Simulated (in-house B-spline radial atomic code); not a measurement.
Ionising No IV (No3+) with different functionals

Computed with a radial B-spline atomic code at the basis-set limit: scalar-relativistic (spin-free X2C) Hamiltonian, Fermi nucleus of rms radius 5.89892 fm, spin-polarised at highest spin, spherical fractional occupations for the functionals, the average over the highest-spin determinants for Hartree-Fock. The ionisation energy is the difference of two self-consistent energies, [Rn] 5f13 → [Rn] 5f12, without Breit or QED terms; ε is the level of the shell that loses the electron (its least bound occupied spin orbital). There is no spin-orbit coupling in this Hamiltonian.

Hybrids are left out here: with spherical fractional occupations of an open shell their exact exchange keeps a self-interaction that integer-occupation calculations don't have.

```csv
method,rung,ΔSCF (eV),-ε(5f) (eV)
Hartree-Fock,Hartree-Fock,41.13,44.65
LDA VWN5,LDA,44.77,36.43
LDA PW92,LDA,44.77,36.42
LDA exchange-only,LDA,42.90,34.62
PBE,GGA,44.46,36.13
PBEsol,GGA,44.51,36.16
BLYP,GGA,44.24,35.92
RPBE,GGA,44.40,36.06
PW91,GGA,?,?
BP86,GGA,44.56,36.22
AM05,GGA,44.53,36.18
OLYP,GGA,44.82,36.44
TPSS,meta-GGA,44.33,35.99
SCAN,meta-GGA,?,?
r2SCAN,meta-GGA,44.43,36.13
M06-L,meta-GGA,44.27,35.94
revTPSS,meta-GGA,44.33,35.99
```

Question: What does SCAN give?

Answer: ΔSCF 44.56 eV, and -ε(5f) = 36.24 eV.

Question: What does PW91 give?

Answer: ΔSCF 44.55 eV, and -ε(5f) = 36.21 eV.

Question: How do they compare with the NIST value?

Answer: NIST lists 41.5 eV ± 0.4 (semi-empirical, ground level to ground level). Errors run from -0.37 to +3.32 eV. The correlated functionals all miss on the same side by more than they spread, so the cause is common to them (spin-orbit coupling, Breit-QED terms, multiplet and fine-structure energies, or a listed next ion that isn't the cheapest removal here) and closeness doesn't rank the functionals. Hartree-Fock also lacks correlation.

Timing: 17 timed runs behind this took 0.44 to 4.1 s of wall time each (median 0.49 s), on one thread (processor not recorded).
